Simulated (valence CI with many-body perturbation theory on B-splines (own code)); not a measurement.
# Ra XVI: what the settings do

Computed by configuration interaction combined with many-body perturbation theory (CI+MBPT): five valence electrons over a frozen Dirac-Fock core [Xe] 4f14, radial functions for each j: 6 s, 6 p, 5 d, 5 f, 1 g, with the one-electron correlation potential Σ1, the two-electron term Σ2, the three-electron term Σ3, Breit, model QED; selected CI, second order for the rest, scaled by the run's own slope (own B-spline code, finite nucleus).

No measured levels were compared; by estimate terms of the open shell hold to 2 to 4 % of their energy, and close levels can change places. Only levels of the ground parity were solved; by the run's estimate the other parity begins above the list, which can be wrong where configurations are misplaced.

The reference run has the lowest level (5d3/2^4 5d5/2) J=5/2 and an ionisation energy of 324.662 eV. Its largest variational space holds 10000 state functions.

Levels are named by their leading jj configuration (3d3/2^4 stands for four electrons in 3d with j = 3/2), which in mixed levels can hold well under half, so a name can repeat and another be missing. Letters in brackets count levels of one name in rising energy.

Changed runs:
A. box radius (bohr) 11.778 → 5.44
B. size limit of the variational space 10000 → 6000
C. lowest core n in screening and Σ2 4 → 3
D. scale of Σ2 1 → 3 (bad on purpose)

Excitation energies of the reference run in cm⁻¹, and shifts in cm⁻¹:

| Level | Reference | A | B | C | D |
| --- | --- | --- | --- | --- | --- |
| (5d3/2^3 5d5/2^2) J=5/2 [a] | 36489 | +0.4 | +0.5 | +5.9 | +683 |
| (5d3/2^3 5d5/2^2) J=7/2 [a] | 55270 | +1.0 | -0.5 | +2.3 | -1160 |
| (5d3/2^3 5d5/2^2) J=3/2 [a] | 57113 | +1.0 | -0.2 | +3.4 | +818 |
| (5d3/2^3 5d5/2^2) J=11/2 | 59500 | +1.0 | +0.2 | +2.7 | -2855 |
| (5d3/2^3 5d5/2^2) J=9/2 | 64500 | +1.3 | -1.3 | +0.7 | -2348 |
| (5d3/2^3 5d5/2^2) J=5/2 [b] | 67284 | +1.4 | -0.8 | +1.8 | -726 |
| (5d3/2^3 5d5/2^2) J=1/2 | 70439 | +1.3 | +1.5 | +3.3 | +1157 |
| (5d3/2^3 5d5/2^2) J=7/2 [b] | 76444 | +1.6 | -2.6 | -2.4 | -2246 |
| (5d3/2^2 5d5/2^3) J=5/2 [a] | 92297 | +1.1 | +0.3 | +12 | +2527 |
| (5d3/2^3 5d5/2^2) J=3/2 [b] | 94935 | +1.7 | -0.9 | +3.7 | +2600 |
| (5d3/2^2 5d5/2^3) J=7/2 [a] | 101942 | +1.4 | +0.3 | +8.9 | +322 |
| (5d3/2^2 5d5/2^3) J=11/2 | 105028 | +1.2 | -0.3 | +10 | -1901 |
| Ionisation energy (eV) | 324.662 | +0.0016 | +0.00017 | -0.008 | +4.026 |

Time and hardware: 5 timed runs behind this took 82 s to 2.3 min of wall time each (median 99 s), on one thread of Arm Neoverse V1. The hosts were shared with other jobs.
